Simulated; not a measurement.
Reactions of CCl2FGeN, SMILES `N#[C][Ge]([F])([Cl])[Cl]`.

Isolated molecules relaxed with PBE0-D4/def2-TZVP; ΔE leaves out vibrations. CBS: MP2 limit from def2 TZ/QZ plus the TZ coupled-cluster correction, frozen cores. This one scheme is used for every species. DFT in def2-TZVPP. B3LYP here is the variant with VWN-RPA as its local correlation; programs differ in this. Elements past krypton have def2 core potentials. For Ge, I, In outer-core shells are correlated without core-valence functions, which leaves a few kJ/mol of doubt a bond. Scalar relativity is left out up to krypton. One conformer a species, not always the lowest.

```csv
reaction,MP2/CBS(def2) (eV),B3LYP-D4 (eV),B2PLYP (eV),PBE-D4 (eV),CCSD(T)/CBS(def2) (eV)
`N#[C][Ge]([F])([Cl])[Cl]` + `CC(C)(C)[NH][InH2]` → `CC(C)(C)[NH][Ge]([F])([Cl])[Cl]` + `N#[C][InH2]`,-0.58,-0.64,-0.59,-0.55,-0.61
`N#[C][Ge]([F])([Cl])[Cl]` + `FCN[SiH3]` → `N#[C][GeH]([F])[Cl]` + `FCN[SiH2]Cl`,-0.51,-0.45,-0.46,-0.45,-0.49
`N#[C][Ge]([F])([Cl])[Cl]` + `ClC1O[SiH2]1` → `N#[C][Ge]([Cl])([Cl])[Cl]` + `FC1O[SiH2]1`,0.06,-0.05,0.00,-0.06,0.02
`N#[C][Ge]([F])([Cl])[Cl]` + H₂O → `[OH][Ge]([F])([Cl])[Cl]` + `C#N`,-0.39,-0.43,-0.45,-0.38,-0.40
`N#[C][Ge]([F])([Cl])[Cl]` + `CC(C)I` → `[F][Ge]([Cl])([Cl])[I]` + `CC(C)C#N`,-1.10,-1.20,-1.13,-1.21,-1.08
`N#[C][Ge]([F])([Cl])[Cl]` + `NC(S)O[SiH3]` → `[F][Ge]([SH])([Cl])[Cl]` + `N#CC(N)O[SiH3]`,-0.62,-0.68,-0.64,-0.69,-0.61
```

Largest T1 diagnostic: 0.015, for `FC1O[SiH2]1`.

Wall times of runs on species here (3 to 19 atoms): PBE-D4/def2-TZVPP single point (19 runs), 0.25 to 5.5 s each on 2 to 6 threads, plus one NVIDIA H100 GPU for 2 of the runs; PBE0-D4/def2-TZVP vibrational analysis (16 runs), 0.8 s to 3 min each on 2 to 4 threads, plus one NVIDIA H100 GPU for one of the runs. They ran on various AMD EPYC, Arm Neoverse and Intel Xeon processors (where recorded). Some hosts and some GPUs were shared, and the program was a development build.
